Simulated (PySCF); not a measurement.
Constitutional and geometric isomers with formula C2H5NSi. Gas-phase values, no solvent. One relaxed conformer stands for each flexible species; it need not be the lowest. Strings in code marks are SMILES. All members: neutral, multiplicity 1. Level: B3LYP-D3(BJ)/def2-TZVP (PySCF). B3LYP has the VWN-RPA correlation part, as in Gaussian. Delta-SCF ions had no search for a lower state.  The removal energy is E(N − 1 electrons) − E(N electrons) at the parent's geometry; ε(HOMO) is measured against the vacuum level.

```
species                                −ε(HOMO) (eV)  vertical ionisation energy (Delta-SCF) (eV)
-------------------------------------  -------------  -------------------------------------------
`C1=[SiH]CN1`                                   5.29                                         7.50
`C[SiH]=C=N`                                    5.50                                         7.72
`C=NC=[SiH2]` (C–N–C–Si torsion 180°)           6.01                                         8.13
`C#CN[SiH3]`                                    6.31                                     withheld
`NC#C[SiH3]`                                    6.40                                         8.75
`C#C[SiH2]N` (C–Si–N–H torsion 72°)             7.39                                         9.74
```

**Question.** Fit vertical ionisation energy (Delta-SCF) = a + b·x to the 5 complete rows by least squares, with x = −ε(HOMO) in eV. Give a, b and the rms residual, and predict the withheld value.

**Answer.** Means of the 5 rows: x̄ = 6.118, ȳ = 8.368 eV. Σ(x − x̄)² = 2.7767 and Σ(x − x̄)(y − ȳ) = 2.9978, so b = 1.080 and a = ȳ − b·x̄ = 1.761 eV. The rms residual is 0.066 eV. At x = 6.31 the line gives 8.58 eV. The run for `C#CN[SiH3]` gave 8.70 eV, so the line is off by 0.12 eV, within twice the rms residual.

Codes: PySCF.
